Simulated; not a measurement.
Reactions of CH5BSTe, SMILES `CSB[TeH]`.

Computed with an electronic-structure code on PBE0-D4/def2-TZVP structures; ΔE is electronic, products minus reactants. CCSD(T)/CBS adds triple-zeta CCSD(T) − MP2 to the extrapolated MP2 energy (def2 sets, frozen cores). This one scheme is used for every species. Functionals use def2-TZVPP. def2 core potentials past Kr. For Ge, Te outer-core shells are correlated without core-valence functions, which leaves a few kJ/mol of doubt a bond. Scalar relativity is left out up to krypton. Each species was taken in one conformer, which may not be the lowest.

```csv
reaction,B2PLYP (eV),PBE-D4 (eV),r2SCAN-D4 (eV),CCSD(T)/CBS(def2) (eV)
`CSB[TeH]` + `N[SiH2]S` → `CSBS` + `N[SiH2][TeH]`,-0.18,-0.21,-0.19,-0.14
`CSB[TeH]` + `N[SiH2]CF` → `N[SiH2]C(F)[TeH]` + `BSC`,0.85,0.81,0.85,0.81
`CSB[TeH]` + `FC[SiH3]` → `FC([SiH3])[TeH]` + `BSC`,0.93,0.91,0.95,0.91
`CSB[TeH]` + `CCCCl` → `CCBSC` + `ClC[TeH]`,0.84,0.85,0.88,0.84
`CSB[TeH]` + `CO[SiH3]` → `[SiH3]OC[TeH]` + `BSC`,0.95,0.92,0.97,0.94
`CSB[TeH]` + `CCSC=O` → `O=CB[TeH]` + `CCSSC`,1.34,1.36,1.43,1.29
`CSB[TeH]` + BH₃ → `B[TeH]` + `BSC`,-0.31,-0.36,-0.33,-0.27
`CSB[TeH]` + `O[SiH2][CH2][GeH3]` → `CS[BH][GeH3]` + `O[SiH2]C[TeH]`,0.79,0.73,0.80,0.76
`CSB[TeH]` + `OC=S` → `OC(=S)[TeH]` + `BSC`,0.87,0.84,0.85,0.90
`CSB[TeH]` + CH₃NH₂ → `NCB[TeH]` + CH₃SH,0.95,0.98,0.98,0.93
```

Largest T1 diagnostic: 0.018, for `OC=S`.

Wall-clock times of runs on species here (4 to 14 atoms): PBE-D4/def2-TZVPP single point (27 runs), 0.4 to 7.5 s each on 2 to 4 threads; CCSD(T)/def2-TZVPP single point (27 runs), 0.85 s to 7.6 min each on 2 to 4 threads, plus one NVIDIA H100 GPU for one of the runs. They ran on various AMD EPYC, Arm Neoverse and Intel Xeon processors (where recorded). Some hosts and some GPUs were shared, and the program was a development build.
